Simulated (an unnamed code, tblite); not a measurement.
Isomers of Cd₄Te₂Br₄ (singlet), found by a short tight-binding search and relaxed with r2SCAN-D4/def2-SVP in the unnamed code.

In the def2 sets Cd, Te take a core potential; there is no spin–orbit coupling. The xTB rows come from tblite.

Other spin states weren't relaxed.

A:

```xyz
10

Cd   -0.256    2.282   -0.927
Cd   -0.940   -2.971   -0.359
Cd   -1.873    0.208   -1.302
Cd    1.196   -1.076    1.269
Te    0.807    1.548    1.834
Te    1.560   -3.552    0.347
Br    3.169    2.444    1.558
Br   -2.626   -2.275   -2.206
Br   -1.843   -1.011    1.399
Br    0.805    4.404   -1.613
```

B:

Cartesian coordinates in Å:
```
Cd -1.5356 1.9569 0.4623
Cd 1.7235 1.4593 -1.0162
Cd -1.0534 -0.5462 -2.1548
Cd 0.7104 -2.4001 2.2689
Te -0.6910 2.2211 -2.1652
Te 0.1264 -0.4925 0.5154
Br 1.2325 -4.1317 3.8720
Br 4.1464 1.7144 -0.8044
Br -1.8300 -2.5295 -3.3593
Br -2.8294 2.7483 2.3813
```

Question: Estimate their order by electronic energy at PBE0-D4/def2-SVP, counted from the lowest.

Answer: B (0.0) < A (26.2), in kcal/mol.

Question: Do the other levels pick the same lowest one?

Answer: All that were run do. Energies above each level's lowest (kcal/mol):

| level | A | B |
| --- | --- | --- |
| GFN1-xTB | 8.7 | 0.0 |
| GFN2-xTB | 9.0 | 0.0 |
| PBE-D4/def2-SVP | 20.2 | 0.0 |
| PBE0-D4/def2-SVP | 26.2 | 0.0 |
Point groups (tolerance 0.1 Å): A not assigned, B not assigned. Lower isomers may exist.

Wall times with 10 atoms in the input: PBE-D4/def2-SVP single point in the unnamed code (2 runs), 4.9 to 7 s each on 6 threads; PBE0-D4/def2-SVP single point in the unnamed code (2 runs), 14 to 19 s each on 6 threads. They ran on Intel Xeon at 2.7 GHz. Each time covers all that its run computed. The hosts were shared, so the times are rough. The unnamed code was a development build.
